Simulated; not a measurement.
Values are calculated unless marked as measured or tabulated.
Problem. Coherent X-ray form factor from a spherical all-electron density. Level of theory: Dirac Kohn-Sham, LDA (Slater exchange, Perdew-Wang correlation), spin-unpolarised, spherical densities, point nucleus (a radial shooting solver on a logarithmic mesh with Libxc functionals).

sin(theta)/lambda (1/angstrom)  f0 (electrons)
0.05                                    91.695
0.1                                     88.342
0.15                                    83.970
0.2                                     79.295
0.25                                    74.689
0.3                                     70.351
0.4                                     62.774
0.5                                     56.551
0.6                                     51.317
0.8                                     42.890
1                                       36.456
1.25                                    30.232
1.5                                     25.267
2                                       18.343

The species is in the configuration that NIST lists as its ground one. Which atom or ion scatters so?

Solution. The plutonium ion Pu+, [Rn] 5f6 7s1. Extrapolating in s^2 from the first two rows gives f0(0) = 92.8, near the electron count 93; among species with that count, the fall with angle is slower the higher Z, and the table is that of Z = 94; from so few rows the species is fixed only to a neighbour or two.

The calculation behind this took 0.25 s on one thread (processor not recorded).
